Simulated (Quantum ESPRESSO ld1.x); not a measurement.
The run below uses ld1.x (Quantum ESPRESSO 7.5).

```
 &input
    atom='Fm',
    iswitch=1,
    rel=2,
    dft='PBESOL',
    config='[Rn] 5f12 7s2',
    rel_dist='average',
    verbosity='high',
    lsmall=.true.,
    prefix='ld1',
    max_out_wfc=37,
    file_charge='ld1.rho',
 /
```

Command: `OMP_NUM_THREADS=1 ld1.x < ld1.in > ld1.out`

Output (excerpt):

```
     Program LD1 v.7.5 starts

 classical turning point too close to mesh           7           0          -1
 state nlj           5           3   3.5000000000000000       not converged   [6 such lines]
 state nlj           7           0  0.50000000000000000       not converged
     --------------------------- All-electron run ----------------------------

     dirac relativistic calculation

     atomic number is100.00
     dft =PBESOL   lsd =0 sic =0 latt =0  beta=0.20 tr2=1.0E-14
     Exchange-correlation= PBESOL
                           (   1   4  10   8   0   0   0)
     mesh =2153 r(mesh) = 100.56757 a.u. xmin = -8.00 dx = 0.00800
     1 Ry =  13.60569312 eV, c = 137.03599908

     n l j   nl                  e(Ry)          e(Ha)          e(eV)
     Spin orbit split results
     1 0 0.5 1S 1( 2.00)  -10475.235493770   -5237.617746885-142522.8395193
     2 0 0.5 2S 1( 2.00)   -2021.011935069   -1010.505967534 -27497.2681865
     2 1 0.5 2P 1( 2.00)   -1952.711969797    -976.355984899 -26567.9998187
     2 1 1.5 2P 1( 4.00)   -1522.495714731    -761.247857366 -20714.6094757
     3 0 0.5 3S 1( 2.00)    -523.136715495    -261.568357748  -7117.6376124
     3 1 0.5 3P 1( 2.00)    -492.322531842    -246.161265921  -6698.3892858
     3 1 1.5 3P 1( 4.00)    -391.024154159    -195.512077079  -5320.1546452
     4 0 0.5 4S 1( 2.00)    -139.373560468     -69.686780234  -1896.2738932
     4 1 0.5 4P 1( 2.00)    -125.207520669     -62.603760335  -1703.5351029
     4 1 1.5 4P 1( 4.00)     -97.700820716     -48.850410358  -1329.2873845
     3 2 1.5 3D 1( 4.00)    -344.345266664    -172.172633332  -4685.0560266
     3 2 2.5 3D 1( 6.00)    -324.917824440    -162.458912220  -4420.7322095
     5 0 0.5 5S 1( 2.00)     -31.959826900     -15.979913450   -434.8355971
     5 1 0.5 5P 1( 2.00)     -26.136646261     -13.068323131   -355.6071883
     5 1 1.5 5P 1( 4.00)     -18.997884778      -9.498942389   -258.4793903
     4 2 1.5 4D 1( 4.00)     -75.843060781     -37.921530391  -1031.8974105
     4 2 2.5 4D 1( 6.00)     -70.970171188     -35.485085594   -965.5983701
     6 0 0.5 6S 1( 2.00)      -4.394204780      -2.197102390    -59.7862018
     5 2 1.5 5D 1( 4.00)     -10.608371324      -5.304185662   -144.3342448
     5 2 2.5 5D 1( 6.00)      -9.555747765      -4.777873883   -130.0125717
     4 3 2.5 4F 1( 6.00)     -42.155929926     -21.077964963   -573.5606459
     4 3 3.5 4F 1( 8.00)     -40.802402988     -20.401201494   -555.1449737
     6 1 0.5 6P 1( 2.00)      -2.676664649      -1.338332325    -36.4178778
     6 1 1.5 6P 1( 4.00)      -1.599039225      -0.799519613    -21.7560370
     5 3 2.5 5F 1( 5.14)      -0.437379973      -0.218689986     -5.9508577
     5 3 3.5 5F 1( 6.86)      -0.293611970      -0.146805985     -3.9947944
     7 0 0.5 7S 1( 2.00)      -0.301074341      -0.150537170     -4.0963251
     Averaged results
     1 0     1S 1( 2.00)  -10475.235493770   -5237.617746885-142522.8395193
     2 0     2S 1( 2.00)   -2021.011935069   -1010.505967534 -27497.2681865
     2 1     2P 1( 6.00)   -1665.901133086    -832.950566543 -22665.7395900
     3 0     3S 1( 2.00)    -523.136715495    -261.568357748  -7117.6376124
     3 1     3P 1( 6.00)    -424.790280053    -212.395140027  -5779.5661920
     4 0     4S 1( 2.00)    -139.373560468     -69.686780234  -1896.2738932
     4 1     4P 1( 6.00)    -106.869720700     -53.434860350  -1454.0366240
     3 2     3D 1(10.00)    -332.688801330    -166.344400665  -4526.4617364
     5 0     5S 1( 2.00)     -31.959826900     -15.979913450   -434.8355971
     5 1     5P 1( 6.00)     -21.377471939     -10.688735969   -290.8553229
     4 2     4D 1(10.00)     -72.919327025     -36.459663513   -992.1179862
     6 0     6S 1( 2.00)      -4.394204780      -2.197102390    -59.7862018
     5 2     5D 1(10.00)      -9.976797188      -4.988398594   -135.7412409
     4 3     4F 1(14.00)     -41.382485961     -20.691242981   -563.0374047
     6 1     6P 1( 6.00)      -1.958247700      -0.979123850    -26.6433173
     5 3     5F 1(12.00)      -0.355226828      -0.177613414     -4.8331072
     7 0     7S 1( 2.00)      -0.301074341      -0.150537170     -4.0963251

     final scf error:  4.1E-15 reached in  37 iterations

     Etot =  -69829.995200 Ry,  -34914.997600 Ha, -950085.485478 eV

     Ekin =   90562.180322 Ry,   45281.090161 Ha, 1232161.234017 eV
     Encl = -185011.132336 Ry,  -92505.566168 Ha,-2517204.690905 eV
     Eh   =   25725.673594 Ry,   12862.836797 Ha,  350015.620304 eV
     Exc  =   -1106.716781 Ry,    -553.358390 Ha,  -15057.648894 eV

     normalization and overlap integrals

     s(1S/1S) =  1.000000  <r> =   0.0120  <r2> =    0.0002  r(max) =   0.0069
     LC norm =  0.84396155 + SC norm =  0.15603845 =  1.00000000
     s(2S/2S) =  1.000000  <r> =   0.0494  <r2> =    0.0030  r(max) =   0.0422
     LC norm =  0.96259721 + SC norm =  0.03740279 =  1.00000000
     s(2P/2P) =  1.000000  <r> =   0.0395  <r2> =    0.0020  r(max) =   0.0302
     LC norm =  0.96247786 + SC norm =  0.03752214 =  1.00000000
     s(2P/2P) =  1.000000  <r> =   0.0509  <r2> =    0.0032  r(max) =   0.0396
     LC norm =  0.96951539 + SC norm =  0.03048461 =  1.00000000
     s(3S/3S) =  1.000000  <r> =   0.1292  <r2> =    0.0193  r(max) =   0.1204
     LC norm =  0.98702246 + SC norm =  0.01297754 =  1.00000000
     s(3P/3P) =  1.000000  <r> =   0.1208  <r2> =    0.0172  r(max) =   0.1111
     LC norm =  0.98707085 + SC norm =  0.01292915 =  1.00000000
     s(3P/3P) =  1.000000  <r> =   0.1412  <r2> =    0.0232  r(max) =   0.1304
     LC norm =  0.98915526 + SC norm =  0.01084474 =  1.00000000
     s(4S/4S) =  1.000000  <r> =   0.2788  <r2> =    0.0880  r(max) =   0.2679
     LC norm =  0.99513638 + SC norm =  0.00486362 =  1.00000000
     s(4P/4P) =  1.000000  <r> =   0.2760  <r2> =    0.0869  r(max) =   0.2636
     LC norm =  0.99524513 + SC norm =  0.00475487 =  1.00000000
     s(4P/4P) =  1.000000  <r> =   0.3149  <r2> =    0.1126  r(max) =   0.2996
     LC norm =  0.99604851 + SC norm =  0.00395149 =  1.00000000
     s(3D/3D) =  1.000000  <r> =   0.1211  <r2> =    0.0172  r(max) =   0.1001
     LC norm =  0.98925539 + SC norm =  0.01074461 =  1.00000000
     s(3D/3D) =  1.000000  <r> =   0.1270  <r2> =    0.0188  r(max) =   0.1051
     LC norm =  0.98974362 + SC norm =  0.01025638 =  1.00000000
     s(5S/5S) =  1.000000  <r> =   0.5666  <r2> =    0.3593  r(max) =   0.5416
     LC norm =  0.99830764 + SC norm =  0.00169236 =  1.00000000
     s(5P/5P) =  1.000000  <r> =   0.5840  <r2> =    0.3833  r(max) =   0.5548
     LC norm =  0.99841542 + SC norm =  0.00158458 =  1.00000000
     s(5P/5P) =  1.000000  <r> =   0.6659  <r2> =    0.4980  r(max) =   0.6305
     LC norm =  0.99872065 + SC norm =  0.00127935 =  1.00000000
     s(4D/4D) =  1.000000  <r> =   0.3085  <r2> =    0.1096  r(max) =   0.2856
     LC norm =  0.99626486 + SC norm =  0.00373514 =  1.00000000
     s(4D/4D) =  1.000000  <r> =   0.3196  <r2> =    0.1174  r(max) =   0.2973
     LC norm =  0.99644820 + SC norm =  0.00355180 =  1.00000000
     s(6S/6S) =  1.000000  <r> =   1.2538  <r2> =    1.7596  r(max) =   1.1398
     LC norm =  0.99959445 + SC norm =  0.00040555 =  1.00000000
     s(5D/5D) =  1.000000  <r> =   0.7281  <r2> =    0.6024  r(max) =   0.6669
     LC norm =  0.99894077 + SC norm =  0.00105923 =  1.00000000
     s(5D/5D) =  1.000000  <r> =   0.7562  <r2> =    0.6498  r(max) =   0.6885
     LC norm =  0.99900795 + SC norm =  0.00099205 =  1.00000000
     s(4F/4F) =  1.000000  <r> =   0.3023  <r2> =    0.1062  r(max) =   0.2473
     LC norm =  0.99679067 + SC norm =  0.00320933 =  1.00000000
     s(4F/4F) =  1.000000  <r> =   0.3076  <r2> =    0.1098  r(max) =   0.2513
     LC norm =  0.99686629 + SC norm =  0.00313371 =  1.00000000
     s(6P/6P) =  1.000000  <r> =   1.4021  <r2> =    2.2191  r(max) =   1.2347
     LC norm =  0.99967895 + SC norm =  0.00032105 =  1.00000000
     s(6P/6P) =  1.000000  <r> =   1.6973  <r2> =    3.2690  r(max) =   1.4606
     LC norm =  0.99978401 + SC norm =  0.00021599 =  1.00000000
     s(5F/5F) =  1.000000  <r> =   1.1038  <r2> =    1.5269  r(max) =   0.8211
     LC norm =  0.99947991 + SC norm =  0.00052009 =  1.00000000
     s(5F/5F) =  1.000000  <r> =   1.1550  <r2> =    1.7011  r(max) =   0.8343
     LC norm =  0.99951196 + SC norm =  0.00048804 =  1.00000000
     s(7S/7S) =  1.000000  <r> =   3.8241  <r2> =   16.6783  r(max) =   3.1990
     LC norm =  0.99996294 + SC norm =  0.00003706 =  1.00000000

     LC charge = 99.07053269 + SC charge =  0.92946731 =100.00000000

     ------------------------ End of All-electron run ------------------------
```

Run on one thread of a shared host, so times are rough (Intel(R) Xeon(R) Processor @ 2.60GHz): 0.89 s of CPU time, 2.4 s wall, 37 iterations on 2153 mesh points.
